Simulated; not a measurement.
The bohrium ion Bh+, configuration [Rn] 5f14 6d2 7s1 7p3 (not the ground configuration). Method: scalar-relativistic Kohn-Sham, PBEsol, spin-unpolarised, spherical densities, point nucleus; computed with a radial shooting solver on a logarithmic mesh with Libxc functionals.

Normalised radial functions P(r) = r R(r), r in bohr:

```
   r/bohr * 5f (the largest magnitude, 1.18, reaches the edge; | marks zero)
 0.001965                             *
 0.002706                             *
 0.003727                             *
 0.005132                             *
 0.007067                             *
 0.009733                             *
   0.0134                             *
  0.01846                             *
  0.02522                             *
  0.03473                             |*
  0.04782                             | *
  0.06586                             |   *
  0.09069                             |      *
   0.1249                             |           *
    0.172                             |              *
   0.2369                             |           *
   0.3236                             *
   0.4456             *               |
   0.6137  *                          |
   0.8451    *                        |
    1.164             *               |
    1.603                     *       |
    2.207                           * |
     3.04                             *
    4.153                             *
    5.719                             *
    7.875                             *
    10.85                             *
```

5f: eigenvalue -55.382 eV, 1 radial node at r = 0.326 bohr, <r> = 0.827 bohr, 90 % of the charge inside 1.27 bohr.

Timing: the run behind this took 0.22 s of wall time on one thread (processor not recorded).
